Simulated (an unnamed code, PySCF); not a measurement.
Reaction 4 R1 + R2 → 2 P1 + 2 P2 + P3, each structure at its B3LYP-D3(BJ)/def2-TZVP stationary point, reached from a drawn start (curvature not checked).
P1: CH4 (SMILES C), charge 0, multiplicity 1.
R1: H2 (SMILES [H][H]), charge 0, multiplicity 1.
P2, HCl (SMILES Cl) (charge 0, multiplicity 1, Z-matrix in Å and degrees):
```
Cl
H 1 1.2820
```
P3, SiH4 (SMILES [SiH4]) (charge 0, multiplicity 1):
```
atom    x (Å)    y (Å)    z (Å)
----  -------  -------  -------
Si     0.0000   0.0000   0.0000
H      0.8547   0.8547   0.8547
H     -0.8547  -0.8547   0.8547
H     -0.8547   0.8547  -0.8547
H      0.8547  -0.8547  -0.8547
```
R2: C2H6Cl2Si (SMILES C[Si](C)(Cl)Cl), charge 0, multiplicity 1.

P less R. No zero-point or thermal terms.

Run with the unnamed code (Gaussian orbitals); PySCF for the D3/D4 terms. Each number belongs to the level named beside it.

### Question
One of these levels gives 0.549 eV for the reaction energy. Which one is it?
(A) revPBE/def2-TZVPP
(B) B3LYP-D4/def2-TZVPP
(C) HF/cc-pV(T+d)Z
(D) revPBE-D3(BJ)/def2-TZVPP

### Answer
C, HF/cc-pV(T+d)Z. The others give 1.047 (revPBE/def2-TZVPP), 1.441 (revPBE-D3(BJ)/def2-TZVPP), 1.227 (B3LYP-D4/def2-TZVPP)

The unnamed code is a quantum-chemistry and plane-wave program.
